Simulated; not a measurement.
```yaml
crystal:
  periodic: [false, false, false]
  atoms:
    - {symbol: Mo, position_ang: [0.000892, 0.000230, 0.000736]}
    - {symbol: C, position_ang: [-0.012264, -0.000311, 2.057538]}
    - {symbol: O, position_ang: [-0.024045, 0.001874, 3.214624]}
    - {symbol: C, position_ang: [0.007780, 0.007619, -2.055808]}
    - {symbol: O, position_ang: [0.009276, 0.015424, -3.212945]}
    - {symbol: C, position_ang: [2.057754, 0.005863, 0.005759]}
    - {symbol: O, position_ang: [3.214902, 0.005373, 0.003627]}
    - {symbol: C, position_ang: [-2.055563, -0.013167, -0.012111]}
    - {symbol: O, position_ang: [-3.212635, -0.023778, -0.022208]}
    - {symbol: C, position_ang: [-0.007498, 2.056908, 0.006829]}
    - {symbol: O, position_ang: [-0.012111, 3.214042, 0.011728]}
    - {symbol: C, position_ang: [0.012641, -2.056473, 0.000103]}
    - {symbol: O, position_ang: [0.020880, -3.213593, 0.002108]}
basis:
  gaussian: {orbitals: def2-TZVPP}
total_charge: -1
magnetization: {spin_polarized: true, initial_magnetization: 1}
hamiltonian: {xc: {name: SPW92}}
scf: {omitted_lower_state_checks: [starts]}
```

```sh
$ dft run in.yaml --threads 4 --pin off --events-out ev --progress --plain --max-ram 9574MiB
```

Shortened log:

```
Functional definition: SPW92
2285 factors; their error is unknown
mean field evaluation 1: about -20218.4671 eV, gradient 4.9e1 eV
mean field evaluation 2: about -20206.2733 eV, gradient 7.7e1 eV
mean field evaluation 4: about -20226.5561 eV, gradient 1.2e1 eV
mean field evaluation 8: about -20227.0845 eV, gradient 4.5e0 eV
mean field evaluation 16: about -20227.2271 eV, gradient 2.2e-1 eV
mean field evaluation 32: about -20227.2311 eV, gradient 3.3e-4 eV
mean field -20227.23111125 eV, -743.3370328288 hartree, gradient 3.6e-6 eV, S^2 0.751571; 0 other end points of the search recorded, 0 dependent functions left out
reference -20227.23117251 eV, -743.3370350802 hartree; 50, 49 occupied and 378, 379 virtual orbitals, 2285 factors
Total energy: -20227.23117251 eV, -743.3370350802 hartree
Checks for a lower state left out: starts
```

It took 41 s on 4 threads of Arm Neoverse V1 on a shared host, peak host memory 2.5 GiB.

In the def2 sets Mo takes a core potential; there is no spin–orbit coupling. The highest occupied level of an anion often lies above zero with these methods, and sets without diffuse functions describe the outer electron poorly.
